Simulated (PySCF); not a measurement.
C4H8O2Si2.
Atom-mapped SMILES: `[SiH3:1][O:2][SiH2:3][c:4]1[cH:5][cH:6][cH:7][o:8]1`

Cartesian coordinates in Å at the GFN2-xTB level; atoms count from 1:
```xyz
16
C4H8O2Si2 angstrom
Si     3.0713    0.3245   -0.3825
O      1.8873   -0.5546    0.2822
Si     0.6236   -1.3344    0.9211
C     -0.9115   -0.3388    0.5238
C     -1.1187    0.8488   -0.1284
C     -2.5104    1.0877   -0.1160
C     -3.0578    0.0298    0.5437
O     -2.1079   -0.8315    0.9316
H      2.6180    1.7145   -0.4231
H      4.2387    0.1604    0.4808
H      3.2885   -0.2152   -1.7232
H      0.5783   -2.6548    0.2905
H      0.8546   -1.4054    2.3650
H     -0.3597    1.4680   -0.5615
H     -3.0293    1.9241   -0.5385
H     -4.0727   -0.2140    0.7905
```

NICS = −σ at a ghost point: NICS(0) at the centroid of the ring atoms, NICS(1) 1 Å to either side along the normal of their mean plane, zz for the tensor component along that normal. Level: GIAO PBE0/pcSseg-1 (PySCF, non-relativistic, gas phase) on the GFN2-xTB geometry, one conformer.

Ring bond lengths (Å), with Mayer bond orders in brackets: C4–C5 1.371 (1.56), C5–C6 1.412 (1.28), C6–C7 1.362 (1.58), C7–O8 1.340 (1.10), O8–C4 1.357 (1.01).

Give the NICS values of each ring in ppm.

| ring | type | NICS(0) | NICS(1), two faces | NICS(1)zz, two faces | rms pucker (Å) | centre to ring atoms, mean (Å) |
| --- | --- | --- | --- | --- | --- | --- |
| C4–C5–C6–C7–O8 | 5-membered ring with O; formal bonds all aromatic | -12.0 | -10.8 / -10.9 | -28.2 / -28.2 | 0.00 | 1.16 |

What do they say, and how far can they be read as aromaticity?

- C4–C5–C6–C7–O8: mean NICS(1)zz -28.2 ppm, shielded. The ring is flat and has no four-coordinate atom; by the NICS criterion it is aromatic.

How equal are the bonds by HOMA? HOMA takes Krygowski's 1993 parameters.

- C4–C5–C6–C7–O8: HOMA 0.48; the largest term is that of O8–C4, α(R − Ropt)² = 1.32.

List the ring angles and the Hirshfeld charges of the ring atoms.

- C4–C5–C6–C7–O8: C4 108.9° (-0.053 e), C5 106.9° (-0.083 e), C6 105.6° (-0.090 e), C7 110.8° (+0.011 e), O8 107.7° (-0.063 e); sum 540.0° against 540° for a flat convex ring.

What are the shieldings of the ring atoms and their hydrogens in the same run (means over atoms taken as equivalent)?

| atoms | environment | σ isotropic (ppm) |
| --- | --- | --- |
| C4 | substituted aromatic carbon | 29.8 |
| C5 | aromatic CH carbon | 58.2 |
| C6 | aromatic CH carbon | 70.5 |
| C7 | aromatic CH next to a ring oxygen | 33.3 |
| O8 | furan-type oxygen | 21.3 |
| H14 | aromatic hydrogen | 24.45 |
| H15 | aromatic hydrogen | 24.93 |
| H16 | aromatic hydrogen | 23.86 |

Timing: the PBE0/pcSseg-1 NMR shielding run behind this (16 atoms in its input) took 80 s on one thread of Intel Xeon at 2.5 GHz, with a peak memory of 0.9 GiB. The machine was shared with other jobs.
